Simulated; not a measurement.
Reactions of C4H7N, SMILES `CCCC#N`.

Program: an electronic-structure code. Geometries: PBE0-D4/def2-TZVP. ΔE: electronic, gas phase. CCSD(T)/CBS is the MP2 limit (def2-TZVPP, def2-QZVPP) plus CCSD(T) − MP2 in def2-TZVPP, frozen cores. This one scheme is used for every species, atoms too. Functionals use def2-TZVPP. B3LYP here is the variant with VWN-RPA as its local correlation; programs differ in this. Open shells (•) are unrestricted, without spin–orbit coupling. Spin–orbit coupling would lower the free atoms: a little for C. One conformer a species, not always the lowest.

```csv
reaction,PBE-D4 (kcal/mol),MP2/CBS(def2) (kcal/mol),B3LYP-D4 (kcal/mol),CCSD(T)/CBS(def2) (kcal/mol)
`CCCC#N` + `NCS` → `CSCN` + `CCC#N`,-3.6,-2.4,-2.9,-1.8
`CCCC#N` → `CCC#N` + `[CH2]` (triplet),105.4,107.5,102.2,104.4
`CCCC#N` + `CB[SiH2]S` → `CB[SiH2]SC` + `CCC#N`,2.1,2.8,2.4,3.2
`CCCC#N` + CH₃OH → `COCCC#N` + CH₄,5.7,8.1,5.2,7.4
`CCCC#N` + CH₃NH₂ → `CCCNC` + `C#N`,14.8,14.2,14.3,13.6
`CCCC#N` → `C=CC(=C)N`,13.7,21.0,15.2,18.8
`CCCC#N` + H₂ → `CCC#N` + CH₄,-15.9,-15.1,-17.0,-15.8
`CCCC#N` → 4 C• + 7 H• + N•,1236.8,1223.5,1207.3,1202.6
`CCCC#N` + `C[SiH](N)N` → `C[SiH](N)NC#N` + propane,2.6,6.6,3.2,6.5
`CCCC#N` + propene → `C=CCCCC` + `C#N`,10.9,8.3,10.5,8.4
```

Largest T1 diagnostic: 0.014, for `C#N`.

Wall-clock times of runs on species here: PBE0-D4/def2-TZVP vibrational analysis (17 runs), 0.15 s to 4.3 min each. They ran on 2 to 4 threads of various AMD EPYC, Arm Neoverse and Intel Xeon processors (where recorded). Some shared hosts; development build.
